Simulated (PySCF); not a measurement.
One formula, C5H10F2OSi, several structures.

PySCF, PBE0/def2-SVPD, density fitting, gas phase; each molecule at its own PBE0-D3(BJ)/def2-SVP geometry, one conformer. Singlet excitations by full TDDFT with frozen cores, triplets by Tamm–Dancoff TDDFT and ionisation energies by ΔSCF, from the lowest of the holes tried. 

Torsions of the conformers computed, which needn't be the lowest (atom-mapped SMILES):
- `[CH3:1][O:2][C:3]1([CH:4]([F:5])[F:6])[CH2:7][SiH2:8][CH2:9]1`: C1–O2–C3–C4 73°, O2–C3–C4–F5 -72°

The conformers of `FC(F)C[Si@@H]1CCCO1`, `FC(F)[C@H]1C[SiH2]CCO1`, `C[C@@H]1C[SiH2][C@@H](F)[C@@H](F)O1` and `C[C@@H]1C[SiH2][C@@H](F)[C@H](F)O1` aren't listed.

Reference: `FC(F)C[Si@@H]1CCCO1`, with HOMO energy -7.77 eV, LUMO energy 0.54 eV, lowest singlet excitation 7.08 eV, lowest triplet excitation 6.79 eV, mean polarisability 87.0 au and vertical ionisation energy 9.69 eV.

Changes against it:

```tsv
molecule	Δ electronic energy (kcal/mol)	Δ HOMO energy (eV)	Δ LUMO energy (eV)	Δ lowest singlet excitation (eV)	Δ lowest triplet excitation (eV)	Δ mean polarisability (au)	Δ vertical ionisation energy (eV)
COC1(C(F)F)C[SiH2]C1	+51.8	+0.18	-0.31	-0.35	-0.25	+3.4	-0.26
C[C@@H]1C[SiH2][C@@H](F)[C@H](F)O1	+36.7	-0.37	-0.14	+0.32	+0.16	+1.5	+0.30
```

Rows whose labels were lost:

| row | Δ electronic energy (kcal/mol) | Δ HOMO energy (eV) | Δ LUMO energy (eV) | Δ lowest singlet excitation (eV) | Δ lowest triplet excitation (eV) | Δ mean polarisability (au) | Δ vertical ionisation energy (eV) |
| --- | --- | --- | --- | --- | --- | --- | --- |
| P | +30.2 | -0.12 | -0.05 | +0.17 | +0.28 | +2.8 | +0.10 |
| Q | +33.9 | -0.17 | -0.32 | -0.07 | -0.12 | +2.7 | +0.11 |

Which row belongs to which of `FC(F)[C@H]1C[SiH2]CCO1` and `C[C@@H]1C[SiH2][C@@H](F)[C@@H](F)O1`?

P = `FC(F)[C@H]1C[SiH2]CCO1` and Q = `C[C@@H]1C[SiH2][C@@H](F)[C@@H](F)O1`. P and Q are told apart most clearly by the lowest triplet excitation (+0.28 against -0.12 eV).

Which row has the smallest HOMO–LUMO gap and which the largest, and does the HOMO or the LUMO shift more there?

Smallest, counted from the reference: `COC1(C(F)F)C[SiH2]C1`, -0.49 eV (HOMO +0.18, LUMO -0.31), the larger shift being that of the LUMO. Largest: `C[C@@H]1C[SiH2][C@@H](F)[C@H](F)O1`, +0.23 eV (HOMO -0.37, LUMO -0.14), the larger shift being that of the HOMO.

Time and hardware: 5 timed runs behind this (TDDFT PBE0/def2-SVPD; inputs of 19 atoms) needed 5.4 to 16 min of wall time each (median 5.7 min), on one thread of various Arm Neoverse and Intel Xeon processors. The hosts were shared with other jobs.
